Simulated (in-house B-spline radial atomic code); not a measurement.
Whole-atom quantities along the 84-electron series, configuration 1s2 2s2 2p6 3s2 3p6 3d10 4s2 4p6 4d10 4f14 5s2 5p6 5d10 5f5/2(2) 6s2 6p1/2(2). Breit and QED terms are first order and not part of the total energy; the density at the nucleus is averaged over the nuclear charge. Computed with an all-electron radial atomic-structure program (B-spline basis): Dirac-Hartree-Fock, jj configuration that fills j = l - 1/2 first, finite nuclei.

```json
{"ion": "Pu10+", "Z": "94", "E/Z² (Eh)": "-3.3536", "Σ<r²> (bohr²)": "27.185", "n(0)/Z³ (bohr⁻³)": "7.6211", "Lamb diamagnetic shielding (ppm)": "14421.6", "repulsion over attraction": "0.13196", "Breit energy (eV)": "1076.85", "self-energy (eV)": "1012.79", "vacuum polarisation (eV)": "-246.63"}
{"ion": "Am11+", "Z": "95", "E/Z² (Eh)": "-3.3742", "Σ<r²> (bohr²)": "25.585", "n(0)/Z³ (bohr⁻³)": "8.0113", "Lamb diamagnetic shielding (ppm)": "14692.2", "repulsion over attraction": "0.13062", "Breit energy (eV)": "1119.53", "self-energy (eV)": "1061.45", "vacuum polarisation (eV)": "-262.71"}
{"ion": "Cm12+", "Z": "96", "E/Z² (Eh)": "-3.395", "Σ<r²> (bohr²)": "24.15", "n(0)/Z³ (bohr⁻³)": "8.5166", "Lamb diamagnetic shielding (ppm)": "14968.5", "repulsion over attraction": "0.12926", "Breit energy (eV)": "1163.65", "self-energy (eV)": "1112.36", "vacuum polarisation (eV)": "-280.17"}
{"ion": "Bk13+", "Z": "97", "E/Z² (Eh)": "-3.4158", "Σ<r²> (bohr²)": "22.852", "n(0)/Z³ (bohr⁻³)": "8.9756", "Lamb diamagnetic shielding (ppm)": "15248.9", "repulsion over attraction": "0.1279", "Breit energy (eV)": "1209.12", "self-energy (eV)": "1165.56", "vacuum polarisation (eV)": "-298.53"}
```

Time and hardware: 4 timed runs behind this took 1 to 1.7 s of wall time each, on one thread (processor not recorded).
